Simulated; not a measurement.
A series at Ge: from `[CH3][Ge]([OH])([OH])[OH]`, ligands are replaced one by one, each step taking up H–F and setting free H₂O; n counts the steps. PBE0-D4/def2-TZVP geometries. Each molecule was computed in one conformer, which needn't be the lowest.

CBS adds triple-zeta CCSD(T) − MP2 to the MP2 limit, frozen cores; atoms without spin–orbit coupling. Outer-core shells of Ge are correlated without core-valence functions. Scalar relativity is left out up to krypton. Spin–orbit coupling is left out.

| n | molecule | atomization energy, CCSD(T)/CBS (kJ/mol) |
| --- | --- | --- |
| 0 | `[CH3][Ge]([OH])([OH])[OH]` | 4138.7 |
| 1 | `[CH3][Ge]([OH])([OH])[F]` | ? |
| 2 | `[CH3][Ge]([OH])([F])[F]` | 3432.1 |
| 3 | `[CH3][Ge]([F])([F])[F]` | 3068.1 |

Question: By hand: fit a straight line y = ȳ + b (n − n̄) to the 3 given rows and predict n = 1.

Answer: n̄ = 1.667, ȳ = 3546.30; Σ(n − n̄)(y − ȳ) = -1663.00, Σ(n − n̄)² = 4.667, so b = -356.33 kJ/mol a step. Prediction: 3546.30 + (-356.33) × (-0.667) = 3784.0 kJ/mol.

Question: By hand: compare with the computed value, 3787.7 kJ/mol, and give the steps along the whole series.

Answer: The line misses by 3.7 kJ/mol (computed minus predicted). Steps: -351.0, -355.6, -364.0 kJ/mol.

The steps differ by up to 13.0 kJ/mol, small against a whole step but well beyond the method's doubt, so the ligands' effects don't simply add. The miss is 0.3 % of the series' range. The energies themselves are unsure by some kJ/mol a bond, though much of that is common to the series.

Wall-clock times of runs on species here (8 to 11 atoms): PBE0-D4/def2-TZVP relaxation (4 runs), 5.5 to 35 s each; PBE0-D4/def2-TZVP vibrational analysis (4 runs), 41 s to 3.3 min each. They ran on 4 threads of various AMD EPYC and Intel Xeon processors (where recorded). Some hosts were shared with other jobs. The program was a development build.
